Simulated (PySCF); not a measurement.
Isomers of C5H15NSi2.

All values: PBE0/pcSseg-1 (PySCF) at GFN2-xTB geometries, gas phase, one conformer each.

Question: Rank by dipole moment, lowest first.
A. `[CH3:1][SiH2:2]/[CH:3]=[CH:4]/[SiH2:5][N:6]([CH3:7])[CH3:8]` with C1–Si2–C3–C4 -137°, C3–C4–Si5–N6 142°, C4–Si5–N6–C7 163°
B. `[CH3:1]/[CH:2]=[CH:3]\[CH2:4][SiH2:5][SiH2:6][NH:7][CH3:8]` with C2–C3–C4–Si5 -96°, C3–C4–Si5–Si6 61°, C4–Si5–Si6–N7 -176°, Si5–Si6–N7–C8 -57°
C. `[CH3:1][NH:2][Si@@H:3]1[CH2:4][CH2:5][C@@H:6]([CH3:7])[SiH2:8]1` with C1–N2–Si3–C4 175°, N2–Si3–C4–C5 -144°, Si3–C4–C5–C6 53°, C4–C5–C6–C7 -178°, C5–C6–Si8–Si3 25°
D. `[CH3:1][CH:2]([CH3:3])[N:4]1[SiH2:5][CH2:6][CH2:7][SiH2:8]1` with C1–C2–N4–Si5 97°, C2–N4–Si5–C6 175°, N4–Si5–C6–C7 29°, Si5–C6–C7–Si8 -35°, C6–C7–Si8–N4 27°
E. `[CH2:1]=[CH:2][N:3]([SiH3:4])[C@@H:5]([CH3:6])[CH2:7][SiH3:8]` with C1–C2–N3–Si4 5°, C2–N3–C5–C6 -67°, N3–C5–C7–Si8 52°
F. `[CH3:1][CH:2]([CH3:3])[Si@@H:4]1[CH2:5][CH2:6][SiH2:7][NH:8]1` with C1–C2–Si4–C5 -70°, C2–Si4–C5–C6 -147°, Si4–C5–C6–Si7 37°, C5–C6–Si7–N8 -28°, C6–Si7–N8–Si4 7°

Answer: D (0.09 D), A (0.37 D), F (0.52 D), B (1.00 D), C (1.33 D), E (1.53 D).

Question: Rank by the highest IAO charge on any atom, highest value first.
A. `[CH3:1][CH2:2][NH:3][Si@H:4]1[CH2:5][Si@H:6]([CH3:7])[CH2:8]1` with C1–C2–N3–Si4 -80°, C2–N3–Si4–C5 -167°
B. `[CH3:1]/[CH:2]=[CH:3]/[CH2:4][SiH2:5][SiH2:6][NH:7][CH3:8]` with C2–C3–C4–Si5 -100°, C3–C4–Si5–Si6 61°, C4–Si5–Si6–N7 -174°, Si5–Si6–N7–C8 -54°
C. `[CH3:1][NH:2][Si@@H:3]1[CH2:4][CH2:5][C@@H:6]([CH3:7])[SiH2:8]1` with C1–N2–Si3–C4 175°, N2–Si3–C4–C5 -144°, Si3–C4–C5–C6 53°, C4–C5–C6–C7 -178°, C5–C6–Si8–Si3 25°
D. `[CH2:1]=[CH:2][N:3]([SiH3:4])[C@@H:5]([CH3:6])[CH2:7][SiH3:8]` with C1–C2–N3–Si4 5°, C2–N3–C5–C6 -67°, N3–C5–C7–Si8 52°
E. `[CH3:1][CH2:2]/[CH:3]=[CH:4]\[SiH2:5][NH:6][SiH2:7][CH3:8]` with C1–C2–C3–C4 -120°, C3–C4–Si5–N6 -177°, C4–Si5–N6–Si7 176°, Si5–N6–Si7–C8 -174°
F. `[CH3:1][SiH2:2]/[CH:3]=[CH:4]/[SiH2:5][N:6]([CH3:7])[CH3:8]` with C1–Si2–C3–C4 -137°, C3–C4–Si5–N6 142°, C4–Si5–N6–C7 163°

Answer: A (+1.021 e), E (+0.909 e), F (+0.883 e), C (+0.746 e), D (+0.727 e), B (+0.604 e).

Question: Rank by the lowest Hirshfeld charge on any atom, lowest value first.
A. `[CH2:1]=[CH:2][N:3]([SiH3:4])[C@@H:5]([CH3:6])[CH2:7][SiH3:8]` with C1–C2–N3–Si4 5°, C2–N3–C5–C6 -67°, N3–C5–C7–Si8 52°
B. `[CH2:1]=[CH:2][N:3]([CH3:4])[CH2:5][CH:6]([SiH3:7])[SiH3:8]` with C1–C2–N3–C4 6°, C2–N3–C5–C6 -93°, N3–C5–C6–Si7 -177°
C. `[H]/[N:5]=[CH:4]/[C:2]([CH3:1])([CH3:3])[SiH2:6][CH2:7][SiH3:8]` with C1–C2–C4–N5 -28°, C1–C2–Si6–C7 53°, C2–Si6–C7–Si8 163°
D. `[CH3:1][CH:2]([CH3:3])[Si@@H:4]1[CH2:5][CH2:6][SiH2:7][NH:8]1` with C1–C2–Si4–C5 -70°, C2–Si4–C5–C6 -147°, Si4–C5–C6–Si7 37°, C5–C6–Si7–N8 -28°, C6–Si7–N8–Si4 7°
E. `[CH3:1][CH2:2][NH:3][Si@H:4]1[CH2:5][Si@H:6]([CH3:7])[CH2:8]1` with C1–C2–N3–Si4 -80°, C2–N3–Si4–C5 -167°
F. `[CH3:1][SiH2:2]/[CH:3]=[CH:4]/[SiH2:5][N:6]([CH3:7])[CH3:8]` with C1–Si2–C3–C4 -137°, C3–C4–Si5–N6 142°, C4–Si5–N6–C7 163°

Answer: D (-0.331 e), E (-0.268 e), C (-0.246 e), F (-0.212 e), B (-0.198 e), A (-0.161 e).

All values together:

```csv
SMILES,μ (D),HOMO (eV),LUMO (eV),lowest IAO charge (e),highest IAO charge (e),lowest Hirshfeld charge (e),highest Hirshfeld charge (e)
CC(C)N1[SiH2]CC[SiH2]1,0.09,-6.64,0.67,-0.773 (N),+0.876 (Si),-0.254 (N),+0.364 (Si)
CCN[Si@H]1C[Si@H](C)C1,0.89,-6.61,0.61,-0.860 (C),+1.021 (Si),-0.268 (C),+0.384 (Si)
C[SiH2]/C=C/[SiH2]N(C)C,0.37,-6.26,-0.75,-0.717 (C),+0.883 (Si),-0.212 (C),+0.358 (Si)
C=CN([SiH3])[C@@H](C)C[SiH3],1.53,-5.97,0.59,-0.541 (C),+0.727 (Si),-0.161 (C),+0.350 (Si)
CN[Si@@H]1CC[C@@H](C)[SiH2]1,1.33,-6.52,0.03,-0.671 (N),+0.746 (Si),-0.248 (N),+0.298 (Si)
CC(C)[Si@@H]1CC[SiH2]N1,0.52,-6.94,0.79,-0.939 (N),+1.011 (Si),-0.331 (N),+0.389 (Si)
C/C=C/C[SiH2][SiH2]NC,0.84,-6.54,-0.16,-0.671 (N),+0.604 (Si),-0.249 (N),+0.270 (Si)
C/C=C\C[SiH2][SiH2]NC,1.00,-6.56,-0.17,-0.670 (N),+0.601 (Si),-0.249 (N),+0.272 (Si)
CC/C=C\[SiH2]N[SiH2]C,1.47,-7.08,-0.17,-0.942 (N),+0.909 (Si),-0.335 (N),+0.376 (Si)
C=CCN([SiH3])[SiH](C)C,0.96,-6.76,0.06,-0.767 (N),+1.026 (Si),-0.260 (N),+0.399 (Si)
[H]/N=C/C(C)(C)[SiH2]C[SiH3],1.34,-7.28,-0.23,-0.824 (C),+0.751 (Si),-0.246 (C),+0.336 (Si)
C=CN(C)CC([SiH3])[SiH3],1.44,-5.61,0.42,-0.657 (C),+0.588 (Si),-0.198 (C),+0.307 (Si)
```

Conformers: `[CH3:1][CH:2]([CH3:3])[N:4]1[SiH2:5][CH2:6][CH2:7][SiH2:8]1` with C1–C2–N4–Si5 97°, C2–N4–Si5–C6 175°, N4–Si5–C6–C7 29°, Si5–C6–C7–Si8 -35°, C6–C7–Si8–N4 27°; `[CH3:1][CH2:2][NH:3][Si@H:4]1[CH2:5][Si@H:6]([CH3:7])[CH2:8]1` with C1–C2–N3–Si4 -80°, C2–N3–Si4–C5 -167°; `[CH3:1][SiH2:2]/[CH:3]=[CH:4]/[SiH2:5][N:6]([CH3:7])[CH3:8]` with C1–Si2–C3–C4 -137°, C3–C4–Si5–N6 142°, C4–Si5–N6–C7 163°; `[CH2:1]=[CH:2][N:3]([SiH3:4])[C@@H:5]([CH3:6])[CH2:7][SiH3:8]` with C1–C2–N3–Si4 5°, C2–N3–C5–C6 -67°, N3–C5–C7–Si8 52°; `[CH3:1][NH:2][Si@@H:3]1[CH2:4][CH2:5][C@@H:6]([CH3:7])[SiH2:8]1` with C1–N2–Si3–C4 175°, N2–Si3–C4–C5 -144°, Si3–C4–C5–C6 53°, C4–C5–C6–C7 -178°, C5–C6–Si8–Si3 25°; `[CH3:1][CH:2]([CH3:3])[Si@@H:4]1[CH2:5][CH2:6][SiH2:7][NH:8]1` with C1–C2–Si4–C5 -70°, C2–Si4–C5–C6 -147°, Si4–C5–C6–Si7 37°, C5–C6–Si7–N8 -28°, C6–Si7–N8–Si4 7°; `[CH3:1]/[CH:2]=[CH:3]/[CH2:4][SiH2:5][SiH2:6][NH:7][CH3:8]` with C2–C3–C4–Si5 -100°, C3–C4–Si5–Si6 61°, C4–Si5–Si6–N7 -174°, Si5–Si6–N7–C8 -54°; `[CH3:1]/[CH:2]=[CH:3]\[CH2:4][SiH2:5][SiH2:6][NH:7][CH3:8]` with C2–C3–C4–Si5 -96°, C3–C4–Si5–Si6 61°, C4–Si5–Si6–N7 -176°, Si5–Si6–N7–C8 -57°; `[CH3:1][CH2:2]/[CH:3]=[CH:4]\[SiH2:5][NH:6][SiH2:7][CH3:8]` with C1–C2–C3–C4 -120°, C3–C4–Si5–N6 -177°, C4–Si5–N6–Si7 176°, Si5–N6–Si7–C8 -174°; `[CH2:1]=[CH:2][CH2:3][N:4]([SiH3:5])[SiH:6]([CH3:7])[CH3:8]` with C1–C2–C3–N4 -125°, C2–C3–N4–Si5 -86°, C3–N4–Si6–C7 35°; `[H]/[N:5]=[CH:4]/[C:2]([CH3:1])([CH3:3])[SiH2:6][CH2:7][SiH3:8]` with C1–C2–C4–N5 -28°, C1–C2–Si6–C7 53°, C2–Si6–C7–Si8 163°; `[CH2:1]=[CH:2][N:3]([CH3:4])[CH2:5][CH:6]([SiH3:7])[SiH3:8]` with C1–C2–N3–C4 6°, C2–N3–C5–C6 -93°, N3–C5–C6–Si7 -177°.

Cost: 12 timed runs behind this (PBE0/pcSseg-1 NMR shielding; inputs of 23 atoms) took 44 s to 3.6 min of wall time each (median 77 s), on one thread of various Arm Neoverse and Intel Xeon processors (where recorded). Some hosts were shared with other jobs, which can slow a run.
